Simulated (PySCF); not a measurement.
[Ag(dadH)(NH3)2]2+, C₂H₁₀AgN₄ (charge +2 and doublet state).
Bonds: Ag1–N2, Ag1–N5, Ag1–N10, Ag1–N14, N2–C3, C3–C4, C4–N5. Hydrogens: H6 on N2; H7 on C3; H8 on C4; H9 on N5; H11, H12, H13 on N10; H15, H16, H17 on N14.

Computed, not measured: PBE0-D3(BJ)/def2-SVP geometry optimisation, gas phase, def2 core potentials past Kr in PySCF.

Q: What internal coordinates does the optimisation give?

A: 
| bond | length (Å) |
| --- | --- |
| Ag1–N2, Ag1–N5 | 2.206 |
| Ag1–N10, Ag1–N14 | 2.204 |
| N2–C3, C4–N5 | 1.273 |
| N2–H6, N5–H9 | 1.025 |
| C3–C4 | 1.490 |
| C3–H7, C4–H8 | 1.100 |
| N10–H11 and 5 like bonds | 1.025 |

Bonds in one row agree within 0.01 Å and their mean is given. A selection of angles:
| angle | degrees |
| --- | --- |
| N2–Ag1–N5 | 74.3 |
| N2–Ag1–N10 | 170.7 |
| N2–Ag1–N14 | 96.7 |
| N10–Ag1–N14 | 92.4 |
| Ag1–N2–C3 | 115.4 |
| Ag1–N2–H6 | 129.1 |
| C3–N2–H6 | 115.5 |
| N2–C3–C4 | 117.5 |
| N2–C3–H7 | 122.9 |
| C4–C3–H7 | 119.6 |
| Ag1–N10–H11 | 112.0 |
| Ag1–N10–H12 | 113.7 |
| H11–N10–H12 | 106.7 |
| H12–N10–H13 | 105.8 |

Dihedral angles: N5–Ag1–N2–C3 0° (synperiplanar); N2–Ag1–N5–C4 0° (synperiplanar); Ag1–N2–C3–C4 1° (synperiplanar); N2–C3–C4–N5 -1° (synperiplanar); C3–C4–N5–Ag1 1° (synperiplanar). The mirror-image conformer, all signs reversed, is as good.

C3 (carbon bonded to C, N and H) is planar (angles 122.9°, 119.6° and 117.5°, sum 360.0°, 0.00 Å off the plane of its three neighbours). N2 (nitrogen bonded to Ag, C and H) is planar (angles 129.1°, 115.5° and 115.4°, sum 360.0°, 0.01 Å off the plane of its three neighbours). All 4 Ag–N bonds measure 2.204 to 2.206 Å. N10 (nitrogen bonded to Ag and 3 H) is distorted tetrahedral (angles from 105.8° to 113.7°). Ag1 (silver bonded to 4 N) is square planar (angles from 74.3° to 170.7°).

Point group: C2 (every atom within 0.08 Å of its image). No frequency check. ⟨S²⟩ = 0.754 (exact for a doublet: 0.75). The ion is multiply charged and computed without counter-ions or solvent.

Neither the SCF state along the optimisation nor the shape of the open-shell metal species was proved the lowest: other solutions of the same spin, or a structure of lower symmetry, can lie below.

Cost: the PBE0-D3(BJ)/def2-SVP geometry optimisation behind this (17 atoms in its input) took 2.1 min (wall time) on one thread (processor not recorded).
